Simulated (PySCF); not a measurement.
C₈H₁₀.
SMILES: `C[C@]12C=C[C@H](C=C1)C2`

The calculation used CAM-B3LYP/def2-SVPD in PySCF (dipole) on a GFN2-xTB geometry, gas phase.

Masses are those of the commonest isotopes; rigid-rotor values at the optimised geometry. 

What are A, B and C (cm⁻¹)?

Ia = 140.20, Ib = 212.81, Ic = 248.30 u·Å²; 505379 MHz·u·Å²/I gives 3605, 2375 and 2035 MHz, that is A = 0.12024, B = 0.07922, C = 0.06789 cm⁻¹.

Classify the top.

An asymmetric top; Ray's κ = -0.567.

Is it planar, by Δ = Ic − Ia − Ib?

Not planar: Δ = Ic − Ia − Ib = -104.71 u·Å². For a rigid frame Δ = −2 Σ m c², so Σ m c² = 52.35 u·Å² lies off the ab plane: 14.56 from hydrogen and 37.80 from heavier atoms. The atom farthest from that plane is 1.91 Å away.

Give the other two planar moments, Paa and Pbb, and the rms extents of the mass along the axes.

Paa = Σ m a² = (Ib + Ic − Ia)/2 = 160.45 and Pbb = Σ m b² = (Ia + Ic − Ib)/2 = 87.84 u·Å². With the mass M = 106.08 u, the rms extents √(P/M) along a, b and c are 1.23, 0.91, 0.70 Å.

The dipole components are |μa| = 0.04 D, |μb| = 0.00 D, |μc| = 0.09 D.

Estimate the classical rotational partition function at 25 K, 50 K and 100 K.

Point group Cs, symmetry number σ = 1; q = (√π/σ)·√((kT/h)³/(ABC)), k/h = 20836.6 MHz/K: 5050 at 25 K, 14300 at 50 K, 40400 at 100 K.

No GFN2-xTB frequencies stand behind this structure, so it isn't proved a minimum. These are rigid-rotor constants of the computed structure; measured ground-state constants (B0) also hold zero-point vibration. A rigid rotor knows nothing of internal rotation, which can split or shift real lines.

Hardware: Arm Neoverse V2, one thread, no GPU (shared host). Cost: 54 s. This is the CAM-B3LYP/def2-SVPD job that gave the dipole, with the excitations it also computed.
